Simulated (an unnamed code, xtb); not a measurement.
# C6H4F2: which of two isomers lies lower

Structure X: `Fc1ccccc1F`, a singlet. Structure Y: `Fc1cccc(F)c1`, a singlet. Both are isolated molecules in the gas phase, relaxed with r2SCAN-D4/def2-SVP.

**Question.** Estimate E(Y) − E(X) at the level CCSD(T)/def2-SVP + ΔMP2/def2-TZVPP.

**Answer.** Calculated at CCSD(T)/def2-SVP + ΔMP2/def2-TZVPP: E(Y) − E(X) = −3.6 kcal/mol, so structure Y lies lower.

How the difference moves with the method:

```csv
level,geometry,E(Y) − E(X) (kcal/mol),departure from the last row (kcal/mol),"job, with rough time for the two"
GFN2-xTB,GFN2-xTB,−4.1,−0.5,optimisation
HF/STO-3G,GFN2-xTB,−2.7,+0.9,"single point, 2.1 s"
r2SCAN-D4/def2-SVP//GFN2-xTB,GFN2-xTB,−4.3,−0.7,"single point, 11 s"
r2SCAN-D4/def2-SVP,r2SCAN-D4/def2-SVP,−4.1,−0.5,"optimisation, 63 s"
HF/def2-SVP,r2SCAN-D4/def2-SVP,−4.5,−0.9,part of the CCSD(T) run
MP2/def2-SVP,r2SCAN-D4/def2-SVP,−4.0,−0.4,part of the CCSD(T) run
CCSD(T)/def2-SVP,r2SCAN-D4/def2-SVP,−3.8,−0.2,single point
CCSD(T)/def2-SVP + ΔMP2/def2-TZVPP,r2SCAN-D4/def2-SVP,−3.6,,"single point, 3.3 min"
```

As drawn, both hold the same kinds of bond in the same numbers.

None of the levels shown reverses the order. The largest departure from CCSD(T)/def2-SVP + ΔMP2/def2-TZVPP is that of HF/def2-SVP, 0.9 kcal/mol. The last row adds to CCSD(T) the change of the MP2 difference between the two basis sets, here +0.2 kcal/mol.

With thermal terms from frequencies at re-optimised GFN2-xTB minima (ideal gas, soft modes damped towards free rotors, one conformer each, 298.15 K, 1 atm): on the last row, ΔE + ΔZPE = −3.6, ΔH = −3.7, ΔG = −3.6 kcal/mol.

Tabulated enthalpies of formation at 298 K are −293.8 kJ/mol for X (CRC Handbook of Chemistry and Physics) and −309.2 kJ/mol for Y (CRC Handbook of Chemistry and Physics), a difference of −3.7 kcal/mol. Calculated less tabulated ΔH, with the same thermal term: GFN2-xTB −0.5, HF/STO-3G +0.9, r2SCAN-D4/def2-SVP//GFN2-xTB −0.6, r2SCAN-D4/def2-SVP −0.5, HF/def2-SVP −0.9, MP2/def2-SVP −0.4, CCSD(T)/def2-SVP −0.2, CCSD(T)/def2-SVP + ΔMP2/def2-TZVPP 0.0 kcal/mol. Handbook values carry no stated uncertainty.

The correlated steps freeze 8 core orbitals. Run with the unnamed code, xtb 6.7.1; the last row on 2 threads of Intel(R) Xeon(R) Processor @ 2.50GHz (Skylake/Cascade Lake) on a shared host.
